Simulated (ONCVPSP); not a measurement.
What one change does to a pseudopotential (Ac, ONCV)

| Property | Result |
| --- | --- |
| Element | actinium |
| Generator | ONCVPSP 4.0.1 |
| Type | optimised norm-conserving Vanderbilt (ONCV) |
| Functional | BLYP |
| Relativity | scalar-relativistic |
| Frozen core | [Xe] 4f14 5d10 |
| Valence charge | 11 |
| Reference configuration | 6s2 6p6 6d1 7s1 7p1 |
| Partial waves | 6s+7s: rc 2.60 bohr, ncon 4, nbas 8, qcut 3.9 1/bohr, 2 projectors; 6p+7p: rc 2.95 bohr, ncon 4, nbas 8, qcut 3.8 1/bohr, 2 projectors; 6d: rc 4.00 bohr, ncon 4, nbas 8, qcut 3.4 1/bohr, 2 projectors, debl 1.9 Ha; f scattering state at 0.02 Ha: rc 3.70 bohr, ncon 4, nbas 7, qcut 3.4 1/bohr, 3 projectors, debl 3.7 Ha |
| Local potential | polynomial inside 2.10 bohr (lpopt 5, dvloc0 4 Ha) |
| Core correction | Teter function, fcfact 3.75, rcfact 1.55 |

In the f channel the program set the typed energies aside and used -0.035, 3.665, 7.365 Ha.

Change: local potential polynomial inside 2.10 bohr (lpopt 5, dvloc0 6.5 Ha).

Cutoffs: the cutoffs (Ha) at which the residual kinetic energy of the hardest occupied pseudo-wave falls to 1 and 0.1 mHa per electron; they do not see the model core or the augmentation charge, which bear on the density cutoff. Errors are all-electron minus pseudo energies relative to the spin-unpolarised reference configuration.

Task: Predict the effect on cutoff, ghosts and configuration errors.

Result: The potential gets neither clearly harder nor softer (6.0 Ha and 7.9 Ha → 6.0 Ha and 7.9 Ha); the errors of the 4 common tests hardly move; neither file shows a bound ghost.

```csv
quantity,base,changed
"cutoff, loose",6.0 Ha,6.0 Ha
"cutoff, tight",7.9 Ha,7.9 Ha
bound ghosts,none,none
GHOST(+) flags under 300 eV,none,none
"error for 6s2 6p6 6d1 7s2 7p0, meV [ΔE -2.85 eV]",-1.6,-1.7
"error for 6s2 6p6 6d1 7s1 7p0, meV [ΔE 3.30 eV]",-1.7,-1.8
"error for 6s2 6p6 6d1 7s0 7p0, meV [ΔE 14.59 eV]",-11,-11
"error for 6s2 6p6 6d1 7s0 7p2, meV [ΔE 3.08 eV]",-2.9,-2.9
s: phases at 2.64 bohr within 0.05 rad from the reference energy up to (Ha; the scan ends near 5),2.9,3.3
p: phases at 2.99 bohr within 0.05 rad from the reference energy up to (Ha; the scan ends near 5),2.8,3.1
d: phases at 4.06 bohr within 0.05 rad from the reference energy up to (Ha; the scan ends near 5),2.5,2.5
f: phases at 3.75 bohr within 0.05 rad from the reference energy up to (Ha; the scan ends near 5),0.0,0.0
"rms error of d²Exc/dni dnj with the model core, mHa",0.78,0.78
```

Base: The cutoffs count occupied waves only; projector 2 of the f channel, the hardest unoccupied one, needs 15 Ha at the loose tolerance. Changed file: The cutoffs count occupied waves only; projector 2 of the f channel, the hardest unoccupied one, needs 15 Ha at the loose tolerance.

Timing: of two timed runs behind this, the shorter took 9.1 s of wall time and the longer 9.7 s, on one thread (processor not recorded).
